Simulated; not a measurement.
Results of a calculation; reference values are marked as such.
How relativity changes the ionisation of neutral curium ([Rn] 5f7 6d1 7s2) to Cm+ ([Rn] 5f7 7s2). Spin-unpolarised spherical Kohn-Sham, PBE, point nucleus unless stated (finite: rms radius 5.8153 fm), a radial shooting solver on a logarithmic mesh with Libxc functionals. A level marked "c x" has the speed of light scaled by that factor and shares open shells by 2j + 1; other Dirac levels either fill j = l - 1/2 first or share by 2j + 1.

level,E(Cm) (hartree),E(Cm+) (hartree),IE (eV),HOMO,<r> HOMO (bohr)
non-rel.,-28396.9171,-28396.6561,7.101,7s,4.519
scalar-rel.,-31225.6579,-31225.4668,5.200,6d,3.206
"scalar-rel., finite nucleus",-31199.2370,-31199.0455,5.211,6d,3.204
"Dirac, 2j+1 shares",-31366.3790,-31366.1873,5.217,6d5/2,3.332
"Dirac, low j first",-31366.5443,-31366.3414,5.519,6d3/2,3.088
"Dirac, 2j+1 shares, finite nucleus",-31339.3457,-31339.1536,5.228,6d5/2,3.329
"Dirac, c x 1.5",-29504.9844,-29504.7539,6.272,6d5/2,3.024
"Dirac, c x 2",-28989.6621,-28989.4182,6.637,6d5/2,2.939
"Dirac, c x 3",-28651.7080,-28651.4545,6.895,6d5/2,2.884

NIST Atomic Spectra Database: 5.992 eV (measured). The relativistic part of the total energy of Cm is -2942 hartree (Dirac, 2j+1 shares, finite nucleus), 10 % of the non-relativistic value. Spin polarisation and multiplet splitting of open shells are left out at every level.

Beside tabulated values, note that relativity, absent from the non-relativistic runs, is large for the heavy elements, and spin-unpolarised runs miss the spin-polarisation part of the exchange energy of open shells, and scalar-relativistic runs lack spin-orbit coupling.

Timing: 18 timed runs behind this took 0.18 to 0.32 s of wall time each (median 0.29 s), on one thread (processor not recorded).
